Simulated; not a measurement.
`C=[CH][AlH][CH2][SiH3]` + `NC(=O)S` → `O=C(S)N[SiH3]` + `C=[CH][AlH][CH3]`  (ligand exchange at the Si–C bond)

Gas-phase electronic energies from the program, PBE0-D4/def2-TZVP geometries. CCSD(T)/CBS adds triple-zeta CCSD(T) − MP2 to the extrapolated MP2 energy (def2 sets, frozen cores). Each species was taken in one conformer, which may not be the lowest.

```json
{"species": "`C=[CH][AlH][CH2][SiH3]`", "CCSD(T)/CBS(def2) energy (Eh)": "-650.64533"}
{"species": "`NC(=O)S`", "CCSD(T)/CBS(def2) energy (Eh)": "-567.51398"}
{"species": "`O=C(S)N[SiH3]`", "CCSD(T)/CBS(def2) energy (Eh)": "-857.81479"}
{"species": "`C=[CH][AlH][CH3]`", "CCSD(T)/CBS(def2) energy (Eh)": "-360.36057"}
```

Work out ΔE.

ΔE = (-857.81479) + (-360.36057) − (-650.64533) − (-567.51398) = -0.01605 Eh = -0.44 eV.

Largest T1 diagnostic among the species: 0.015.

In def2-TZVPP, CCSD(T) changes the Hartree–Fock value by +0.07 eV (the triples alone add +0.01 eV) and MP2 changes it by +0.06 eV.

Wall-clock times of runs on species here: PBE0-D4/def2-TZVP vibrational analysis (2 runs), 62 s to 2.9 min each. They ran on 2 threads of Arm Neoverse V2 (where recorded). Some shared hosts; development build.
